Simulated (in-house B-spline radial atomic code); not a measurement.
The mendelevium ion Md⁺: [Rn] 5f13 7s1

Computed with a B-spline radial code for spherical atoms: Dirac-Hartree-Fock, average of configuration, Fermi nucleus of rms radius 5.89206 fm.

Screening seen three ways: the hydrogenic charge with the same mean radius, Z_r = [3n² - l(l+1)]/(2<r>), the one with the same energy, Z_e = n√(-2ε), and Slater's rules. Values are occupation-weighted means over j. An effective charge above Z reflects the relativistic contraction of the inner shells.

```json
{"shell": "1s", "electrons": "2", "ε (eV)": "-146680", "<r> (bohr)": "0.01181", "Z_r": "127.00", "Z_e": "103.83", "Slater": "100.70"}
{"shell": "2s", "electrons": "2", "ε (eV)": "-28631", "<r> (bohr)": "0.04864", "Z_r": "123.36", "Z_e": "91.75", "Slater": "96.85"}
{"shell": "2p", "electrons": "6", "ε (eV)": "-23571", "<r> (bohr)": "0.0465", "Z_r": "107.53", "Z_e": "83.25", "Slater": "96.85"}
{"shell": "3s", "electrons": "2", "ε (eV)": "-7533.2", "<r> (bohr)": "0.1273", "Z_r": "106.09", "Z_e": "70.59", "Slater": "89.75"}
{"shell": "3p", "electrons": "6", "ε (eV)": "-6119.1", "<r> (bohr)": "0.1326", "Z_r": "94.30", "Z_e": "63.62", "Slater": "89.75"}
{"shell": "3d", "electrons": "10", "ε (eV)": "-4792.1", "<r> (bohr)": "0.1232", "Z_r": "85.21", "Z_e": "56.30", "Slater": "79.85"}
{"shell": "4s", "electrons": "2", "ε (eV)": "-2072", "<r> (bohr)": "0.2744", "Z_r": "87.46", "Z_e": "49.36", "Slater": "73.25"}
{"shell": "4p", "electrons": "6", "ε (eV)": "-1598.4", "<r> (bohr)": "0.2966", "Z_r": "77.54", "Z_e": "43.35", "Slater": "73.25"}
{"shell": "4d", "electrons": "10", "ε (eV)": "-1100.6", "<r> (bohr)": "0.3095", "Z_r": "67.86", "Z_e": "35.98", "Slater": "61.85"}
{"shell": "4f", "electrons": "14", "ε (eV)": "-639.32", "<r> (bohr)": "0.2995", "Z_r": "60.10", "Z_e": "27.42", "Slater": "50.45"}
{"shell": "5s", "electrons": "2", "ε (eV)": "-499.33", "<r> (bohr)": "0.5608", "Z_r": "66.86", "Z_e": "30.29", "Slater": "43.35"}
{"shell": "5p", "electrons": "6", "ε (eV)": "-343.08", "<r> (bohr)": "0.6303", "Z_r": "57.91", "Z_e": "25.11", "Slater": "43.35"}
{"shell": "5d", "electrons": "10", "ε (eV)": "-170.26", "<r> (bohr)": "0.7357", "Z_r": "46.89", "Z_e": "17.69", "Slater": "29.85"}
{"shell": "6s", "electrons": "2", "ε (eV)": "-80.447", "<r> (bohr)": "1.251", "Z_r": "43.15", "Z_e": "14.59", "Slater": "12.20"}
{"shell": "6p", "electrons": "6", "ε (eV)": "-40.635", "<r> (bohr)": "1.571", "Z_r": "33.73", "Z_e": "10.37", "Slater": "12.20"}
{"shell": "5f", "electrons": "13", "ε (eV)": "-19.85", "<r> (bohr)": "1.066", "Z_r": "29.54", "Z_e": "6.04", "Slater": "18.80"}
{"shell": "7s", "electrons": "1", "ε (eV)": "-11.767", "<r> (bohr)": "3.654", "Z_r": "20.12", "Z_e": "6.51", "Slater": "3.20"}
```

The least bound orbital is 7s1/2 at -11.77 eV, and it is also the most diffuse (<r> = 3.654 bohr).

Spin-orbit splittings of the orbital energies (j = l + 1/2 above j = l - 1/2 when positive): 2p 6164 eV, 3p 1467 eV, 3d 277.8 eV, 4p 404.6 eV, 4d 71.82 eV, 4f 19.86 eV, 5p 104.6 eV, 5d 15.96 eV, 6p 17.39 eV, 5f 2.4 eV.

For the 1s electron the small component carries 15.9 % of the norm, the zero-frequency Breit interaction raises the level by 713 eV, self-energy by 518.4 eV, and vacuum polarisation lowers it by 149.9 eV.

The density falls to 0.001 bohr⁻³ at 4.39 bohr; Σ<r²> = 66.814 bohr² gives, by the non-relativistic formula and without the paramagnetism of open shells, a Langevin diamagnetic susceptibility of -52.92×10⁻⁶ cm³/mol.

Run time: a run of the calculation behind this needed 2.1 s of wall time on one thread (processor not recorded).
